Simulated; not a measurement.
Species: Se2+. Configuration: [Ar] 3d10 4s2 4p2.

Calculated with a radial shooting solver on a logarithmic mesh with Libxc functionals: scalar-relativistic Kohn-Sham, BLYP, spin-polarised, spherical densities, point nucleus; open shells are filled with parallel spins first.

Energy parts (eV):
total: -66104.280
kinetic: 67459.865
electron-nucleus: -158642.821
Hartree: 27463.546
exchange-correlation: -2384.870

Orbitals (lengths in bohr, moments of r in powers of bohr; r(max) is where P^2 peaks; r(90%) holds 90 % of the orbital's charge):
orbital  occ.  eigenvalue (eV)   <1/r>  r(90%)      <r>   r(max)
1s up       1        -12531.19   34.56  0.0788  0.04408  0.02880
1s down     1        -12531.05   34.56  0.0788  0.04408  0.02880
2s up       1        -1630.204   7.632   0.303   0.1959   0.1645
2s down     1        -1630.134   7.632   0.303   0.1959   0.1645
2p up       3        -1436.938   7.476   0.279   0.1711   0.1317
2p down     3        -1436.816   7.476   0.279   0.1711   0.1317
3s up       1        -235.8288   2.489   0.856   0.5741   0.5021
3s down     1        -235.6547   2.489   0.856   0.5740   0.5021
3p up       3        -175.4127   2.336   0.903   0.5896   0.5000
3p down     3        -175.2162   2.337   0.902   0.5893   0.5001
3d up       5         -75.6556   2.032    1.05   0.6301   0.4520
3d down     5         -75.3880   2.037    1.04   0.6275   0.4520
4s up       1         -38.3237  0.7819    2.48    1.689    1.473
4s down     1         -36.4662  0.7854    2.50    1.690    1.460
4p up       2         -26.1198  0.6592    2.95    1.978    1.690
4p down     0         -24.2907  0.6530    3.02    2.008    1.686
5s up       0         -11.5840  0.3211    5.86    4.089    3.779
4d up       0         -11.1717  0.4161    4.71    3.085    2.556

The highest occupied level is 4p up at -26.120 eV. Summed over all electrons, <r^2> = 23.90 bohr^2, which gives a Langevin (diamagnetic) susceptibility term of -18.9 x 10^-6 cm^3/mol. Spin moment in Bohr magnetons: 2. The density falls to 0.001 e/bohr^3 at r = 3.57 bohr.

The run behind this needed 0.28 s on one thread of Arm Neoverse N1. The host was shared, so the time is rough.
